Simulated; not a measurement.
Two isomers of CH6AlNSi: A = `C=[N][AlH][SiH3]`, B = `[SiH3][N]1[CH2][AlH]1`.

Calculated with an electronic-structure code (gas phase, PBE0-D4/def2-TZVP geometries, no zero-point term in ΔE). CCSD(T)/CBS is the MP2 limit (def2-TZVPP, def2-QZVPP) plus CCSD(T) − MP2 in def2-TZVPP, frozen cores. DFT in def2-TZVPP. B3LYP here is the variant with VWN-RPA as its local correlation; programs differ in this. Each species was taken in one conformer, which may not be the lowest.

Question: Which is lower in electronic energy at CCSD(T)/CBS, and by how much? (Estimate.)

Answer: The calculation gave: A, by 5.2 kcal/mol.

Question: Give E(B) − E(A) in kcal/mol with B3LYP, CCSD/def2-TZVPP, PBE0-D4, B2PLYP, BLYP-D4, CCSD(T)/def2-TZVPP, CCSD(T)/def2-SVP. (An estimate is asked.)

Answer: Computed: B3LYP 9.9, CCSD/def2-TZVPP 6.9, PBE0-D4 6.6, B2PLYP 7.0, BLYP-D4 10.3, CCSD(T)/def2-TZVPP 6.6, CCSD(T)/def2-SVP 11.8. None reverses the order clearly.

Question: Does the order hold for the free energy at 298.15 K (harmonic terms from PBE0-D4)? (Estimate.)

Answer: the program gave: Yes: G(B) − G(A) = +8.0 kcal/mol, for one conformer each. Modes under 60 cm⁻¹, often nearly free rotors, make the harmonic entropy too high.

Largest T1 diagnostic: 0.015.

From r2SCAN to r2SCAN0 (25 % exact exchange), in def2-TZVPP and without D4, E(B) − E(A) moves by −1.4 kcal/mol. Leaving LDA and LC-ωPBE aside and taking each functional with its dispersion term where it has one, the values, not all of them listed here, spread over 6.6 kcal/mol, from PBE-QIDH to BLYP-D4. LDA lies −6.1 kcal/mol from PBE without D4.

Wall-clock times of runs on species here (10 atoms): BLYP-D4/def2-TZVPP single point (2 runs), 2.2 to 3.4 s each; CCSD(T)/def2-SVP single point (2 runs), 3.3 to 3.9 s each; CCSD(T)/def2-TZVPP single point (2 runs), 43 s to 1.8 min each; PBE0-D4/def2-TZVP vibrational analysis (2 runs), 2.1 to 3.4 min each. They ran on 2 threads of Arm Neoverse V1 or Intel Xeon 6975P-C. The hosts were shared, so the times are rough. The program was a development build.
